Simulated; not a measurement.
Correlation energies of `C[O][Al]([OH])[O][SiH3]` by basis set

Cartesian coordinates in Å:
```
C 1.766 -0.668 -1.656
O 0.573 -1.274 -1.245
Al -0.627 -0.861 -0.148
O -1.952 -1.878 0.079
O -0.530 0.558 0.735
Si -0.809 1.792 1.753
H 2.612 -1.333 -1.456
H 1.736 -0.476 -2.734
H 1.952 0.284 -1.146
H -2.047 -2.699 -0.401
H 0.272 2.804 1.617
H -2.111 2.441 1.441
H -0.837 1.310 3.160
```

Total charge 0; spin multiplicity 1. All single points use the PBE0-D4/def2-TZVP geometry. It is one conformer, not always the lowest. Frozen core, restricted reference. CBS rows extrapolate triple and quadruple zeta; past MP2 they add the triple-zeta difference.

```tsv
basis	HF (Eh)	MP2 corr.	CCSD corr.	(T)	CCSD(T) total
def2-SVP	?	-0.84983	?	-0.01918	?
def2-TZVPP	-797.74447	-1.08241	-1.12115	?	?
def2-QZVPP	-797.77506	?	–	–	–
CBS(def2)	-797.77928	-1.23009	-1.26882	as TZ	-799.08664
```

Problem. Fill in the withheld values. (An estimate is asked.)

Solution. The program gave: def2-SVP HF (Eh): -797.21592; def2-SVP CCSD corr.: -0.89999; def2-SVP CCSD(T) total: -798.13509; def2-TZVPP (T): -0.03854; def2-TZVPP CCSD(T) total: -798.90416; def2-QZVPP MP2 corr.: -1.16725.

Wall-clock times of runs on this molecule (13 atoms): PBE0-D4/def2-SVP single point, 2 s on 2 threads; PBE0-D4/def2-TZVP vibrational analysis, 93 s on one NVIDIA H100 GPU, with 2 threads. The processor was AMD EPYC 7R13. The hosts and some GPUs were shared with other jobs. The program was a development build.
